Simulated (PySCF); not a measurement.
**Radial density of U⁸⁹⁺ (uranium, charge +89)**

BP86, [He] 2s1, 2S determinant. Calculation: PySCF 2.14, in an uncontracted even-tempered set (17 s from 80 bohr⁻², ratio 2.2; 8 p from 120 bohr⁻², ratio 2.4; 5 d from 360 bohr⁻², ratio 2.4; 5 f from 550 bohr⁻², ratio 2.4; 4 g from 820 bohr⁻², ratio 2.4); no relativity, point nucleus.

| r (bohr) | 4πr²ρ (e/bohr) | 4πr²(ρα − ρβ) |
| --- | --- | --- |
| 0.000261 | 0.4263 | 0.0246 |
| 0.000439 | 1.167 | 0.0672 |
| 0.000739 | 3.125 | 0.1799 |
| 0.00124 | 8.057 | 0.4629 |
| 0.00209 | 19.50 | 1.1133 |
| 0.00352 | 42.39 | 2.3774 |
| 0.00591 | 76.94 | 4.0742 |
| 0.00994 | 102.7 | 4.4392 |
| 0.0167 | 81.44 | 1.2512 |
| 0.0281 | 29.95 | 1.8449 |
| 0.0473 | 17.47 | 15.0844 |
| 0.0796 | 11.75 | 11.7334 |
| 0.134 | 0.9085 | 0.9085 |
| 0.225 | 0.002763 | 0.0028 |

A non-relativistic calculation at this Z misses sizeable relativistic shifts.
